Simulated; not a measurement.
`C[SiH](O)O[SiH3]` + H–F → `C[SiH](O)F` + silanol at 700 K and 1 bar (ligand exchange at the Si–O bond).

Computed with an electronic-structure code on PBE0-D4/def2-TZVP structures; ΔE is electronic, products minus reactants. CCSD(T)/CBS adds triple-zeta CCSD(T) − MP2 to the extrapolated MP2 energy (def2 sets, frozen cores). This one scheme is used for every species. One conformer a species, not always the lowest.

```
           species  CCSD(T)/CBS energy (Eh)  H − E (kJ/mol)  S (J/(mol·K))
`C[SiH](O)O[SiH3]`               -771.52933           333.7          540.2
               H–F               -100.39570            45.2          198.5
      `C[SiH](O)F`               -505.24344           231.6          415.6
         `O[SiH3]`               -366.69042           144.6          321.7
```

H − E and S are ideal-gas, rigid-rotor, harmonic terms from PBE0-D4/def2-TZVP, for one conformer and one mirror image of each species. 1 Eh = 2625.50 kJ/mol, R = 8.31446 J/(mol·K).

**Question.** By hand: ΔE, ΔH, ΔS and ΔG.

**Answer.** ΔE = (-505.24344) + (-366.69042) − (-771.52933) − (-100.39570) = -0.00883 Eh = -23.2 kJ/mol. Δ(H − E) = 231.6 + 144.6 − 333.7 − 45.2 = -2.7, so ΔH = -25.9 kJ/mol. ΔS = 415.6 + 321.7 − 540.2 − 198.5 = -1.4 J/(mol·K). ΔG = -25.9 − 700 × (-1.4)/1000 = -24.9 kJ/mol.

**Question.** By hand: the equilibrium constant, and the temperature at which ΔG would vanish if ΔH and ΔS stayed fixed.

**Answer.** log₁₀ K = −ΔG/(RT ln 10) = 1.9. ΔG = 0 at ΔH/ΔS = 18500 K, far beyond where these terms or the molecules hold.

The number of gas molecules stays the same, so ΔS is small and ΔH decides. A doubt of 5 kJ/mol in ΔE shifts log₁₀ K by 0.4 here. Other conformers and mirror images would add mixing entropy, several J/(mol·K) or more a flexible species. Modes under 60 cm⁻¹, often nearly free rotors, make the harmonic entropy too high. These are equilibria of isolated gas molecules and say nothing of rates. Largest T1 diagnostic: 0.011 (customary marks: 0.02 for closed shells, 0.045 for open ones).

Wall times of runs on species here (2 to 13 atoms): PBE0-D4/def2-TZVP relaxation (4 runs), 0.76 to 49 s each; PBE0-D4/def2-TZVP vibrational analysis (4 runs), 1.2 s to 3.4 min each. They ran on 2 to 4 threads of Arm Neoverse V1 (where recorded). Some hosts were shared, and the program was a development build.
